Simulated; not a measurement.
The input (input.yaml):

```yaml
crystal:
  periodic: [false, false, false]
  atoms:
    - { symbol: C, position_ang: [-0.113781, -0.623342, 1.979014] }
    - { symbol: Si, position_ang: [0.948238, -0.737899, 0.443536] }
    - { symbol: O, position_ang: [0.5243, -2.090099, -0.599378] }
    - { symbol: Si, position_ang: [0.599497, 1.114472, -0.834065] }
    - { symbol: C, position_ang: [-1.147139, 1.215371, -1.514022] }
    - { symbol: F, position_ang: [-2.201776, 0.978703, -0.623232] }
    - { symbol: H, position_ang: [0.05196, -1.563341, 2.513692] }
    - { symbol: H, position_ang: [-1.145084, -0.600264, 1.656271] }
    - { symbol: H, position_ang: [0.092914, 0.201254, 2.604461] }
    - { symbol: H, position_ang: [2.313811, -0.790801, 0.876251] }
    - { symbol: H, position_ang: [0.780424, -2.878821, -0.052236] }
    - { symbol: H, position_ang: [1.501515, 1.105089, -1.978195] }
    - { symbol: H, position_ang: [0.826186, 2.255437, -0.031784] }
    - { symbol: H, position_ang: [-1.243063, 2.273369, -1.889513] }
    - { symbol: H, position_ang: [-1.232519, 0.576657, -2.395229] }
basis:
  gaussian: { orbitals: STO-3G }
hamiltonian:
  xc: pbe0
md:
  timestep: 0.5
  n_steps: 250
  ensemble: nvt_langevin
  temperature: 700.0
  initial_velocities: maxwell_boltzmann
  seed: 527453
  friction: 0.005
  temperature_schedule:
    - { n_steps: 62, end_temperature: 700.0 }
    - { n_steps: 188, end_temperature: 175.0 }
scf:
  lower_state_search: "off"
```

Command:

```bash
$ dft run input.yaml --threads 1 --pin off --max-ram 2048MiB --backend cpu --events-out ev --progress --plain --runs-dir out
```

Hardware: 1 thread of Arm Neoverse V1 (shared host).

Q: Roughly how long does this run take, and how much memory?

A: 12 min, with a peak of 0.1 GiB, for 251 ionic steps.
